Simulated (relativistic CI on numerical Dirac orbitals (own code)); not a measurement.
Energy levels of Mt⁹⁷⁺

Calculated at this level of theory: Dirac-Coulomb-Breit CI, KLI orbitals optimised for each configuration, model QED (radiative potential, 1s self-energy scaled to tabulated hydrogen-like ionisation energies), unscaled Slater integrals (own radial code, finite nucleus).

CI space (outside the closed core [Ne]): 3s², 3s3p, 3p², 3s3d, 3d², 3p3d, 3p4s, 3s4s, 3d4s, 3s4p, 3s4d, 3s4f, 3s5s, 3s5p, 4s², 3s5d, 3s5f, 3s5g, 3s6s, 3s6p, 3s6d. Levels of other configurations are missing.

```tsv
No.	Configuration	Term	J	E (eV)	%	jj configuration (%)
1	3s²	¹S	0	0.0	99	closed (99)
2	3s3p	³P°	0	264.3	100	3s 3p1/2 (100)
3	3s3p	³P°	1	292.5	68	3s 3p1/2 (100)
4	3p²	³P	0	625.6	67	3p1/2^2 (99)
5	3s3p	³P°	2	2883.6	100	3s 3p3/2 (100)
6	3s3p	¹P°	1	2944.6	68	3s 3p3/2 (100)
7	3p²	¹D	2	3200.7	41	3p1/2 3p3/2 (61)
8	3p²	³P	1	3216.9	97	3p1/2 3p3/2 (97)
9	3s3d	³D	1	3231.8	97	3s 3d3/2 (97)
10	3s3d	³D	2	3271.1	43	3s 3d3/2 (61)
11	3p3d	³F°	2	3511.2	75	3p1/2 3d3/2 (100)
12	3p3d	³D°	1	3577.4	51	3p1/2 3d3/2 (100)
13	3s3d	³D	3	3720.3	100	3s 3d5/2 (100)
14	3s3d	¹D	2	3748.4	64	3s 3d5/2 (99)
15	3p3d	³P°	2	4037.3	48	3p1/2 3d5/2 (100)
16	3p3d	³F°	3	4043.8	46	3p1/2 3d5/2 (100)
17	3p²	³P	2	5846.9	66	3p3/2^2 (100)
18	3p²	¹S	0	5880.3	67	3p3/2^2 (100)
19	3p3d	³D°	2	6158.1	53	3p3/2 3d3/2 (100)
20	3p3d	³F°	3	6172.8	52	3p3/2 3d3/2 (100)
21	3p3d	³P°	1	6174.8	55	3p3/2 3d3/2 (100)
22	3p3d	³P°	0	6175.4	100	3p3/2 3d3/2 (100)
23	3d²	³F	2	6488.0	69	3d3/2^2 (100)
24	3d²	³P	0	6534.6	63	3d3/2^2 (100)
25	3p3d	³F°	4	6629.1	100	3p3/2 3d5/2 (100)
26	3p3d	¹D°	2	6647.7	45	3p3/2 3d5/2 (100)
27	3p3d	³D°	3	6675.2	69	3p3/2 3d5/2 (100)
28	3p3d	¹P°	1	6697.0	61	3p3/2 3d5/2 (100)
29	3d²	³F	3	6970.7	100	3d3/2 3d5/2 (100)
30	3d²	³P	2	6989.4	50	3d3/2 3d5/2 (100)
31	3d²	¹G	4	6993.3	78	3d3/2 3d5/2 (100)
32	3d²	³P	1	7000.8	100	3d3/2 3d5/2 (100)
33	3d²	³F	4	7467.0	78	3d5/2^2 (100)
34	3d²	¹D	2	7485.4	48	3d5/2^2 (100)
35	3d²	¹S	0	7529.8	63	3d5/2^2 (100)
36	3s4s	³S	1	8729.0	100	3s 4s (100)
37	3s4s	¹S	0	8758.4	100	3s 4s (100)
38	3s4p	³P°	0	8864.4	100	3s 4p1/2 (100)
39	3s4p	³P°	1	8866.0	67	3s 4p1/2 (100)
40	3p4s	³P°	0	9039.5	100	3p1/2 4s (100)
41	3p4s	³P°	1	9041.7	67	3p1/2 4s (100)
42	3s4p	³P°	2	9923.9	100	3s 4p3/2 (100)
43	3s4p	¹P°	1	9932.1	67	3s 4p3/2 (100)
44	3s4d	³D	1	10051.1	100	3s 4d3/2 (100)
45	3s4d	³D	2	10052.0	61	3s 4d3/2 (100)
```

Energies count from the lowest computed level; ° marks odd parity. Filled j subshells are mostly left out of the jj labels.

The mean weight of the leading LS term, summed over parents, in these 45 levels is 74 %, and that of the leading jj configuration (from the same eigenvectors) 98 %, so jj coupling describes them better and the LS labels are nominal.

At this charge energies of transitions that change n are usually good to better than 1 %, and those within a shell (Δn = 0) to a few per cent.

LS names give the leading component of a level, which can be under half, so a name can repeat, a term be missing and a line seem to break the LS rules.

Cost: the calculation behind this took 2.2 s on one thread (processor not recorded).
